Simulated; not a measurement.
Basis sets compared for GaH2(NCO) (CH₂GaNO). The state is a singlet with charge 0. Geometry B3LYP-D4/def2-SVP. The program on 4 threads of AMD EPYC 7B13 on a shared host; times are rough, and most runs start from earlier orbitals.

| atom | x (Å) | y (Å) | z (Å) |
| --- | --- | --- | --- |
| Ga1 | -0.643 | 0.710 | 0.868 |
| H2 | 0.043 | 0.823 | 2.263 |
| H3 | -1.988 | 1.322 | 0.372 |
| N4 | 0.271 | -0.283 | -0.376 |
| C5 | 0.867 | -0.957 | -1.173 |
| O6 | 1.449 | -1.614 | -1.954 |

The 6-31G sets use Cartesian d functions.

Binding counts from free atoms (Ga doublet, H doublet, N quartet, C triplet, O triplet) in the same basis, without a counterpoise term.

| level | functions | energy (Eh) | HOMO (eV) | LUMO (eV) | binding per atom (eV) | wall time |
| --- | --- | --- | --- | --- | --- | --- |
| HF/STO-3G | 35 | -2067.0180 | -7.37 | 4.23 | – | 0.2 s |
| HF/6-31G | 60 | -2091.2077 | -11.18 | 0.68 | 2.14 | 0.5 s |
| PBE-D4/def2-SVP | 84 | -2093.3143 | -6.65 | -2.66 | 4.16 | 0.55 s |
| PBE0-D4/def2-SVP | 84 | -2093.3490 | -8.03 | -1.90 | 3.98 | 0.7 s |

Estimate the rows for PBE-D4/def2-TZVP, PBE0-D4/def2-TZVP.


| level | functions | energy (Eh) | HOMO (eV) | LUMO (eV) | binding per atom (eV) | wall time |
| --- | --- | --- | --- | --- | --- | --- |
| PBE-D4/def2-TZVP | 153 | -2093.7564 | -6.78 | -2.75 | 4.10 | 0.75 s |
| PBE0-D4/def2-TZVP | 153 | -2093.7895 | -8.12 | -1.97 | 3.93 | 1 s |
